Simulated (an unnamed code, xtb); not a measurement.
Two structures of C2H4ClMg

We compare X, a doublet given by its coordinates, with Y, `C[CH][Mg][Cl]`, a doublet. Both are isolated molecules in the gas phase, relaxed with B3LYP-D3(BJ)/def2-SVP.

X (Å):

```yaml
atoms:
  - { symbol: C, position_ang: [-0.5069, -0.1374, -0.9349] }
  - { symbol: C, position_ang: [0.6636, -0.4908, -0.0484] }
  - { symbol: Cl, position_ang: [2.0767, 0.7836, -0.3488] }
  - { symbol: Mg, position_ang: [0.9108, 0.1216, 1.9864] }
  - { symbol: H, position_ang: [-1.2869, -0.9062, -0.7900] }
  - { symbol: H, position_ang: [-0.2520, -0.1192, -2.0102] }
  - { symbol: H, position_ang: [-0.9536, 0.8371, -0.6790] }
  - { symbol: H, position_ang: [1.1337, -1.4337, -0.3640] }
```

Close contacts (Å): C1–C2 1.51, C2–Cl3 1.93, C2–Mg4 2.14, Cl3–Mg4 2.69, C1–H5 1.10, C1–H6 1.11, C1–H7 1.10, C2–H8 1.10.

Y (Å):

```xyz
8

C    -0.9827    0.1280   -0.3647
C     0.4767    0.2909   -0.6765
Cl    3.7279   -2.3310    0.1680
Mg    2.0391   -0.9702   -0.2699
H    -1.5984    0.1549   -1.2869
H    -1.2297   -0.8081    0.1624
H    -1.3590    0.9634    0.2602
H     0.6785    1.2411   -1.2002
```

Q: Estimate which is lower in electronic energy at CCSD(T)/def2-SVP + ΔMP2/def2-TZVPP, and by roughly how much.

A: The CCSD(T)/def2-SVP + ΔMP2/def2-TZVPP calculation puts structure Y lower, by 114.5 kJ/mol.

Level by level:

```csv
level,geometry,E(Y) − E(X) (kJ/mol),departure from the last row (kJ/mol),"job, with rough time for the two"
B3LYP-D3(BJ)/def2-SVP,B3LYP-D3(BJ)/def2-SVP,−128.9,−14.4,"optimisation, 80 s"
HF/def2-SVP,B3LYP-D3(BJ)/def2-SVP,−162.0,−47.6,part of the CCSD(T) run
MP2/def2-SVP,B3LYP-D3(BJ)/def2-SVP,−125.2,−10.7,part of the CCSD(T) run
CCSD(T)/def2-SVP,B3LYP-D3(BJ)/def2-SVP,−128.6,−14.2,single point
CCSD(T)/def2-SVP + ΔMP2/def2-TZVPP,B3LYP-D3(BJ)/def2-SVP,−114.5,,"single point, 40 s"
```

The levels shown agree on the order. The largest departure from CCSD(T)/def2-SVP + ΔMP2/def2-TZVPP is that of HF/def2-SVP, 47.6 kJ/mol. Levels run at GFN2-xTB geometries aren't shown. The last row adds to CCSD(T) the change of the MP2 difference between the two basis sets, here +14.2 kJ/mol, a large step that makes the value less sure.

With harmonic frequencies from B3LYP-D3(BJ)/def2-SVP (ideal gas, rigid rotor, one conformer each, 298.15 K, 1 atm): the zero-point term adds −6.0 kJ/mol; ΔH is −118.8 and ΔG −123.0 kJ/mol.

Open shells are spin-unrestricted. The correlated steps freeze 8 core orbitals; the last core shell of Mg is correlated, in a basis made for valence electrons. Mirror images aren't counted in ΔG. Run with the unnamed code; the last row on 2 threads of Arm Neoverse V1 on a shared host.
